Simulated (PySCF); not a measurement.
Several orderings of computed values.

Species are written as SMILES; each is one conformer at its optimised geometry, gas phase, non-relativistic unless stated; the electronic structure was computed with PySCF and density fitting.

The conformers computed, where there is a choice (atom-mapped SMILES and torsion angles):
- `[CH:1]#[C:2][C@@H:3]([CH2:4][F:5])[Si:6]([F:7])([PH2:8])[PH2:9]`: C2–C3–C4–F5 67°, C2–C3–Si6–F7 179°, H–P8–Si6–C3 61°, H–P8–Si6–C3 -32°, H–P9–Si6–C3 -72°, H–P9–Si6–C3 -165°
- `[CH3:1][O:2][CH2:3][SiH2:4][S:5][CH3:6]`: C1–O2–C3–Si4 -75°, O2–C3–Si4–S5 -173°, C3–Si4–S5–C6 179°
- `[SiH3:1][CH2:2][C@@H:3]1[CH2:4][C@:5]1([Cl:6])[CH2:7][O:8][SiH3:9]`: Si1–C2–C3–C4 -82°, C4–C5–C7–O8 -137°, C5–C7–O8–Si9 -50°
- `[CH3:1][C:2]#[C:3][Si@@H:4]([F:5])[C@@H:6]([CH3:7])[C:8]#[N:9]`: C3–Si4–C6–C7 -55°
- `[CH:1]#[C:2][C:3]#[C:4][Si@@H:5]([O:6][CH2:7][CH3:8])[SiH2:9][NH2:10]`: C4–Si5–O6–C7 -58°, Si5–O6–C7–C8 -170°, C4–Si5–Si9–N10 -160°, H–N10–Si9–Si5 44°, H–N10–Si9–Si5 -177°
- `[CH2:1]=[C:2]([Cl:3])[SiH2:4][O:5][SiH2:6][CH:7]([CH3:8])[CH3:9]`: C1–C2–Si4–O5 -138°, C2–Si4–O5–Si6 27°, Si4–O5–Si6–C7 46°, O5–Si6–C7–C8 58°
- `[CH3:1][C@H:2]([SiH3:3])[C:4](=[S:5])[CH2:6][F:7]`: C1–C2–C4–S5 23°, C2–C4–C6–F7 1°
- `[SiH3:1][O:2][C:3]1=[CH:4][O:5][CH:6]=[CH:7]/[C:8]1=[CH:9]/[Cl:10]`: Si1–O2–C3–C4 -2°
- `[CH3:1][C@H:2]([Cl:3])/[C:4](=[CH:5]/[O:6][SiH3:7])[CH2:8][SiH3:9]`: C1–C2–C4–C5 -129°, C4–C5–O6–Si7 -173°, C2–C4–C8–Si9 151°
- `[F:1][CH2:2][SiH2:3][c:4]1[cH:5][cH:6][cH:7][cH:8][n:9]1`: F1–C2–Si3–C4 180°, C2–Si3–C4–C5 180°
- `[SiH3:1][O:2][SiH2:3][NH:4][c:5]1[cH:6][cH:7][cH:8][cH:9][cH:10]1`: Si1–O2–Si3–N4 180°, O2–Si3–N4–C5 180°, Si3–N4–C5–C6 180°

The conformers of `C[SiH2]C1=C(Cl)C[SiH2][C@H]1F` aren't listed.

Task: Rank by smallest rotational constant, lowest first (GFN2-xTB).
A. `[SiH3]C[C@@H]1C[C@]1(Cl)CO[SiH3]`
B. `C(#C)[C@@H](CF)[Si](F)(P)P`
C. `O(CC)[Si@@H]([SiH2]N)C#CC#C`
D. `C=C(Cl)[SiH2]O[SiH2]C(C)C`
E. `CC#C[Si@@H](F)[C@@H](C)C#N`
F. `COC[SiH2]SC`
G. `C[C@H]([SiH3])C(=S)CF`

Result: C (0.362 GHz), A (0.480 GHz), D (0.597 GHz), B (0.652 GHz), E (0.703 GHz), F (0.844 GHz), G (1.047 GHz).

Task: Rank by HOMO energy, highest first (PBE0/pcSseg-1 at GFN2-xTB geometries).
A. `[SiH3]C/C([C@@H](Cl)C)=C\O[SiH3]`
B. `O1C=C(O[SiH3])/C(C=C1)=C\Cl`
C. `CCO[Si@H](C#CC#C)[SiH2]N`
D. `C[SiH2]C1=C(Cl)C[SiH2][C@H]1F`
E. `CC#C[Si@@H](F)[C@@H](C)C#N`
F. `[SiH3]C[C@@H]1C[C@]1(Cl)CO[SiH3]`
G. `C#C[C@@H](CF)[Si](F)(P)P`

Result: B (-5.62 eV), A (-6.76 eV), C (-7.23 eV), D (-7.44 eV), G (-7.55 eV), F (-7.69 eV), E (-8.22 eV).

Task: By how much do the two ends of that ranking differ?

Result: By 2.60 eV, between `[SiH3]OC1=COC=C/C1=C/Cl` and `CC#C[Si@@H](F)[C@@H](C)C#N`.

Task: Rank by dipole moment, lowest first (PBE0/pcSseg-1 at GFN2-xTB geometries).
A. `C#C[C@@H](CF)[Si](F)(P)P`
B. `C([SiH2]c1ncccc1)F`
C. `C=C(Cl)[SiH2]O[SiH2]C(C)C`
D. `C#CC#C[Si@@H](OCC)[SiH2]N`
E. `[SiH3]O[SiH2]Nc1ccccc1`
F. `CC#C[Si@@H](F)[C@@H](C)C#N`

Result: E (1.26 D), D (1.52 D), C (1.79 D), A (2.04 D), F (3.05 D), B (4.03 D).

Task: Give the two extremes of that set in atomic units.

Result: `[SiH3]O[SiH2]Nc1ccccc1`: 0.50 au; `FC[SiH2]c1ccccn1`: 1.59 au.

Task: Rank by HOMO–LUMO gap, highest first (PBE0/pcSseg-1 at GFN2-xTB geometries).
A. `FC[SiH2]c1ccccn1`
B. `[SiH3]OC1=COC=C/C1=C/Cl`
C. `[SiH3]C[C@@H]1C[C@]1(Cl)CO[SiH3]`
D. `[SiH2]1[C@@H](F)C([SiH2]C)=C(Cl)C1`
E. `C#C[C@@H](CF)[Si](F)(P)P`

Result: C (8.11 eV), E (7.09 eV), D (6.81 eV), A (6.27 eV), B (4.96 eV).

Time and hardware: 12 timed runs behind this (inputs of 16 to 22 atoms) took 49 s to 2.3 min of wall time each (median 78 s), on one thread of various Arm Neoverse and Intel Xeon processors. The hosts were shared with other jobs, which can slow a run.
